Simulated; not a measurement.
The numbers below are computed, except where a source is named.
Rb I, configuration [Ar] 3d10 4s1.75 4p6 5s1 4d0.25 (fractional occupations, a model configuration). Level of theory: Dirac Kohn-Sham, OLYP, spin-unpolarised, spherical densities, point nucleus; open shells fill j = l - 1/2 first (a radial shooting solver on a logarithmic mesh with Libxc functionals).

Normalised radial functions P(r) = r R(r) (large component), r in bohr:

r           5s1/2
0.002621   0.0141
0.00427    0.0212
0.007011   0.0306
0.01142    0.0406
0.01861    0.0467
0.03056    0.0384
0.04978    0.0034
0.08174   -0.0541
0.1332    -0.0759
0.2169     0.0107
0.3562     0.1216
0.5803     0.0180
0.9453    -0.1947
1.552     -0.0935
2.529      0.2908
4.153      0.4885
6.765      0.3183
11.02      0.0862
18.1       0.0063
29.48      0.0001

5s1/2: eigenvalue -2.491 eV, 4 radial nodes at r = 0.0514, 0.209, 0.603, 1.77 bohr, <r> = 5.05 bohr, 90 % of the charge inside 7.65 bohr.

Timing: the run behind this needed 0.12 s of wall time on one thread (processor not recorded).
